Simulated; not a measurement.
# Abstraction of H: C2H6S + C2H7BN → C2H5S + C2H8BN

Gas-phase species: C2H6S (dimethyl sulfide) `CSC`, singlet; C2H7BN `B[N]CC`, doublet; C2H5S `[CH2]SC`, doublet; C2H8BN `BNCC`, singlet. A radical takes H: the energy is the difference in strength between the C–H bond broken and the N–H bond made.

Shapes, held fixed at every level: PBE0-D4/def2-TZVP. Flexible molecules stand in one conformer, not always the lowest. Programs: an electronic-structure code. The zero-point and thermal change to 298 K, harmonic and unscaled (PBE0-D4/def2-TZVP), is +4.4 kJ/mol.

(1) Estimate ΔH(298 K) of this reaction.

Results:

(1) The highest level, CCSD(T)/CBS estimate, gives ΔH(298 K) = -58.3 kJ/mol; the levels span -62.2 to -39.7. The column of differences is taken from that level and isn't an error. No measured value is set beside it here. Spin contamination: C2H7BN (⟨S²⟩ up to 0.78). Open shells run unrestricted. The CBS estimate extrapolates MP2 from def2-TZVPP and def2-QZVPP and adds CCSD(T) − MP2 in the triple-zeta set, cores frozen.

```
               level                   kind  ΔH(298 K) (kJ/mol)  less CCSD(T)/CBS estimate
        MP2/def2-SVP    perturbation theory               -62.2                       -3.9
       HF/def2-TZVPP           Hartree–Fock               -40.4                      +17.9
   PBE-D4/def2-TZVPP                    GGA               -39.7                      +18.6
 B3LYP-D4/def2-TZVPP          global hybrid               -44.5                      +13.8
  PBE0-D4/def2-TZVPP          global hybrid               -47.1                      +11.2
       CCSD/def2-SVP  coupled cluster or CI               -46.1                      +12.2
  CCSD(T)/def2-TZVPP  coupled cluster or CI               -56.3                       +2.0
CCSD(T)/CBS estimate  coupled cluster or CI               -58.3                        0.0
```

Timing: 28 timed runs behind this (inputs of 8 to 12 atoms) took 1.6 s to 7 min of wall time each (median 5.3 s), on 2 to 4 threads of Intel Xeon Platinum 8488C (where recorded). Of these: PBE-D4/def2-TZVPP single point (4 runs), 1.9 to 3.3 s each; B3LYP-D4/def2-TZVPP single point (4 runs), 2.7 to 5.5 s each; MP2/def2-QZVPP single point (4 runs), 12 to 32 s each; CCSD(T)/def2-TZVPP single point (4 runs), 27 s to 7 min each. The times give a sense of scale, and aren't a controlled comparison. Some hosts were shared, and the program was a development build.
